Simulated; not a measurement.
C₂H₅BF₂O (`BCOC(F)F`). Total charge 0; spin multiplicity 1. Geometry: relaxed with PBE0-D4/def2-TZVP. It is one conformer, not always the lowest.

```xyz
11

B    -1.055    1.124    0.571
C     0.341    0.474    0.754
O     1.034    0.020   -0.411
C     0.458   -1.036   -1.018
F     0.621   -2.171   -0.281
F     1.085   -1.225   -2.183
H    -1.602    1.533    1.552
H    -1.573    1.256   -0.498
H     0.985    1.253    1.186
H     0.325   -0.313    1.522
H    -0.619   -0.916   -1.194
```

Problem. What is the dipole moment at r2SCAN/def2-TZVPP? (An estimate is asked.)

Solution. Computed: 2.63 D, with components (-1.49, 1.45, 1.60) D in this frame, pointing from negative to positive charge.

Problem. And with PBE, B3LYP, ωB97M-V? (Estimate.)

Solution. The calculation gave: PBE 2.50 D, B3LYP 2.74 D, ωB97M-V 2.73 D.

Problem. Give the Mulliken charges with r2SCAN, B3LYP, PBE in def2-TZVPP. (Estimate.)

Solution. The program gave:
| atom | r2SCAN | B3LYP | PBE |
| --- | --- | --- | --- |
| B1 | -0.04 | -0.12 | -0.10 |
| C2 | 0.06 | 0.01 | -0.02 |
| O3 | -0.28 | -0.27 | -0.20 |
| C4 | 0.43 | 0.40 | 0.30 |
| F5 | -0.21 | -0.21 | -0.17 |
| F6 | -0.19 | -0.19 | -0.15 |
| H7 | 0.02 | 0.05 | 0.03 |
| H8 | 0.02 | 0.05 | 0.04 |
| H9 | 0.07 | 0.10 | 0.11 |
| H10 | 0.09 | 0.12 | 0.11 |
| H11 | 0.03 | 0.06 | 0.05 |

B3LYP here is the variant with VWN-RPA as its local correlation; programs differ in this.

Wall times of runs on this molecule (11 atoms): PBE0-D4/def2-TZVPP single point, 2.2 s; B97M-V/def2-TZVPP single point, 8 s; wB97M-V/def2-TZVPP single point, 9 s; PBE0-D4/def2-TZVP relaxation, 26 s; PBE0-D4/def2-TZVP vibrational analysis, 2.1 min. They ran on 4 threads of Arm Neoverse V2. The hosts were shared with other jobs. The program was a development build.
